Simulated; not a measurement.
Reactions of `N[SiH](O)[Si](N)(O)O`.

Program: an electronic-structure code. Geometries: PBE0-D4/def2-TZVP. ΔE: electronic, gas phase. CCSD(T)/CBS is the MP2 limit (def2-TZVPP, def2-QZVPP) plus CCSD(T) − MP2 in def2-TZVPP, frozen cores. This one scheme is used for every species. DFT in def2-TZVPP. One conformer a species, not always the lowest.

```json
{"reaction": "`N[SiH](O)[Si](N)(O)O` + `N[SiH2]S` → `N[SiH2]S[SiH](N)O` + `N[SiH](O)O`", "ωB97X-V (kJ/mol)": "-99", "MP2/CBS(def2) (kJ/mol)": "-117"}
{"reaction": "`N[SiH](O)[Si](N)(O)O` + `NS` → `N[Si](N)(O)O` + `N[SiH](O)S`", "ωB97X-V (kJ/mol)": "-249", "MP2/CBS(def2) (kJ/mol)": "-273"}
{"reaction": "`N[SiH](O)[Si](N)(O)O` + `FC1=N[SiH2]S1` → `N[SiH](F)[Si](N)(O)O` + `OC1=N[SiH2]S1`", "ωB97X-V (kJ/mol)": "-77", "MP2/CBS(def2) (kJ/mol)": "-83"}
{"reaction": "`N[SiH](O)[Si](N)(O)O` + HCl → `N[SiH](O)Cl` + `N[SiH](O)O`", "ωB97X-V (kJ/mol)": "-124", "MP2/CBS(def2) (kJ/mol)": "-137"}
```

Task: Give the CCSD(T)/CBS values in the same order. (Estimate.)

Result: The calculation gave: -106, -260, -80, -128 kJ/mol.

Largest T1 diagnostic: 0.015, for `FC1=N[SiH2]S1`.

Wall times of runs on species here: PBE0-D4/def2-TZVP vibrational analysis (9 runs), 1.5 s to 2.6 min each. They ran on 2 to 4 threads of various AMD EPYC and Arm Neoverse processors (where recorded). Some shared hosts; development build.
